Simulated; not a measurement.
The plutonium ion Pu+, configuration [Rn] 5f6 7s1.

Method: Dirac Kohn-Sham, exchange-only PBE, spin-unpolarised, spherical densities, finite nucleus; open shells fill j = l - 1/2 first; Fermi nuclear charge, rms radius 5.8948 fm; computed with a radial shooting solver on a logarithmic mesh with Libxc functionals.

Energy parts (hartree):
total: -29663.7077
kinetic: 36705.3788
electron-nucleus: -76896.4221
Hartree: 11019.4600
exchange: -492.1244

Orbitals (lengths in bohr, moments of r in powers of bohr; <r^-3> diverges for s and p1/2; r(max) is where P^2 peaks):
| orbital | occ. | eigenvalue (hartree) | <r^-3> | <r^4> | r(max) | small-component weight |
|---|---|---|---|---|---|---|
| 1s1/2 | 2 | -4478.817 | - | 1.750e-07 | 0.007818 | 1.34e-01 |
| 2s1/2 | 2 | -843.4876 | - | 0.00002347 | 0.04700 | 3.17e-02 |
| 2p1/2 | 2 | -814.9512 | - | 0.00001330 | 0.03331 | 3.19e-02 |
| 2p3/2 | 4 | -658.3631 | 38220 | 0.00002605 | 0.04250 | 2.67e-02 |
| 3s1/2 | 2 | -214.4612 | - | 0.0008337 | 0.1328 | 1.09e-02 |
| 3p1/2 | 2 | -201.2446 | - | 0.0007027 | 0.1227 | 1.09e-02 |
| 3p3/2 | 4 | -164.9630 | 9569 | 0.001146 | 0.1409 | 9.36e-03 |
| 3d3/2 | 4 | -143.8170 | 1707 | 0.0007211 | 0.1081 | 9.26e-03 |
| 3d5/2 | 6 | -136.5413 | 1297 | 0.0008285 | 0.1130 | 8.88e-03 |
| 4s1/2 | 2 | -55.37935 | - | 0.01674 | 0.2951 | 3.99e-03 |
| 4p1/2 | 2 | -49.34003 | - | 0.01692 | 0.2907 | 3.90e-03 |
| 4p3/2 | 4 | -39.77817 | 2554 | 0.02631 | 0.3258 | 3.31e-03 |
| 4d3/2 | 4 | -30.10963 | 429.5 | 0.02726 | 0.3132 | 3.10e-03 |
| 4d5/2 | 6 | -28.36243 | 317.3 | 0.03076 | 0.3232 | 2.96e-03 |
| 4f5/2 | 6 | -15.64094 | 79.38 | 0.03161 | 0.2735 | 2.62e-03 |
| 4f7/2 | 8 | -15.17715 | 74.08 | 0.03350 | 0.2778 | 2.56e-03 |
| 5s1/2 | 2 | -12.46892 | - | 0.2947 | 0.6098 | 1.31e-03 |
| 5p1/2 | 2 | -10.07847 | - | 0.3504 | 0.6259 | 1.21e-03 |
| 5p3/2 | 4 | -7.75758 | 617.0 | 0.5517 | 0.6981 | 1.01e-03 |
| 5d3/2 | 4 | -4.24283 | 86.36 | 0.9224 | 0.7506 | 8.07e-04 |
| 5d5/2 | 6 | -3.89816 | 62.77 | 1.058 | 0.7741 | 7.61e-04 |
| 5f5/2 | 6 | -0.26284 | 6.686 | 18.39 | 0.9867 | 3.29e-04 |
| 5f7/2 | 0 | -0.22632 | 5.945 | 24.61 | 1.008 | 3.09e-04 |
| 6s1/2 | 2 | -1.96385 | - | 7.439 | 1.298 | 3.12e-04 |
| 6p1/2 | 2 | -1.27799 | - | 12.49 | 1.417 | 2.45e-04 |
| 6p3/2 | 4 | -0.91863 | 89.71 | 23.44 | 1.624 | 1.80e-04 |
| 7s1/2 | 1 | -0.30785 | - | 427.6 | 3.362 | 3.95e-05 |

The highest occupied level is 5f5/2 at -7.152 eV. For comparison, the ionisation energy in NIST's Atomic Spectra Database is 11.5 eV (semi-empirical). In exact Kohn-Sham theory the highest level is minus the ionisation energy, but local and semilocal functionals leave it too shallow, through self-interaction and a potential that decays too fast; potentials with the right tail come closer. The density falls to 0.001 e/bohr^3 at r = 4.62 bohr.

Beside tabulated values, note that spin-unpolarised runs miss the spin-polarisation part of the exchange energy of open shells.

The calculation behind this took 0.18 s (wall time) on one thread (processor not recorded).
